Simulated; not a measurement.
The gradient vanishes at this geometry of CH2AlN.

```xyz
5

C     -0.9412    -0.1747     0.0002
N     -0.4751     1.0179     0.0993
Al     0.9215    -0.2394    -0.0370
H     -1.9949    -0.5140    -0.0124
H      2.4897    -0.0898    -0.0501
```
Charge 0, spin multiplicity 1.

### Question
A frequency calculation with PBE-D3(BJ)/def2-TZVP, restricted as run follows. What does it show?

### Answer
Minimum. Harmonic wavenumbers (cm⁻¹): 191, 399, 597, 747, 751, 1116 (the lowest ones). The finite-difference Hessian keeps the D3 coordination weights fixed. Another start of this set ends 139.1 kJ/mol lower at this level (bonds 1 Al–N, 2 C–H, 1 C–N; C2v). The multiplicity was held at 1; other spin states were not compared, and one may lie lower.
